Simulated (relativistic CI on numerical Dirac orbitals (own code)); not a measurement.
**Radial parameters of Es⁵¹⁺**

These numbers are calculated, not measured: Dirac-Coulomb-Breit CI, orbitals from a KLI potential per configuration, QED by a radiative potential, unscaled Slater integrals (own radial code, finite nucleus).

Slater integrals F^k, G^k are unscaled and averaged over j, outside the closed core [Ar] 3d10; ζ comes from projecting the Hamiltonian with its Breit term on Σ l·s of the shell.

- 4s2 4p6 4d10 4f2: F^2(4f,4f) = 399710, F^4(4f,4f) = 262620, F^6(4f,4f) = 192760, ζ(4f) = 52867 cm⁻¹; <r>(4f) = 0.2672, <r^2>(4f) = 0.08092 (bohr units).
- 4s2 4p6 4d9 4f3: ζ(4d) = 248350, F^2(4f,4f) = 399140, F^4(4f,4f) = 262230, F^6(4f,4f) = 192460, F^2(4d,4f) = 347680, F^4(4d,4f) = 225380, G^1(4d,4f) = 344450, G^3(4d,4f) = 241040, G^5(4d,4f) = 178170, ζ(4f) = 52532 cm⁻¹; <r>(4d) = 0.2897, <r^2>(4d) = 0.09613, <r>(4f) = 0.2676, <r^2>(4f) = 0.08112 (bohr units).
- 4s2 4p5 4d10 4f3: ζ(4p) = 2.1959e+06, F^2(4f,4f) = 399120, F^4(4f,4f) = 262210, F^6(4f,4f) = 192450, F^2(4p,4f) = 354170, G^2(4p,4f) = 275560, G^4(4p,4f) = 203470, ζ(4f) = 52391 cm⁻¹; <r>(4p) = 0.2861, <r^2>(4p) = 0.09316, <r>(4f) = 0.2676, <r^2>(4f) = 0.08113 (bohr units).

Averages of the first 10 configurations, taken without configuration mixing, which lowers the lowest level and can move excited configurations by several eV; other configurations of the list can lie among them:

```csv
Configuration,Parity,States,Average energy above the lowest level (eV)
4s2 4p6 4d10 4f2,even,91,31.0
4s2 4p6 4d9 4f3,odd,3640,415.2
4s2 4p5 4d10 4f3,even,2184,896.1
4s2 4p6 4d10 4f 5s,odd,28,570.7
4s2 4p6 4d10 4f 5p,even,84,767.9
4s 4p6 4d10 4f3,odd,728,1360.8
4s2 4p6 4d10 5s2,even,1,1128.2
4s2 4p6 4d9 4f2 5s,even,1820,950.3
4s2 4p6 4d10 4f 5d,odd,140,974.7
4s2 4p6 4d10 5s 5p,odd,12,1321.0
```

Time and hardware: the run behind this took 2 s (wall time) on one thread (processor not recorded).
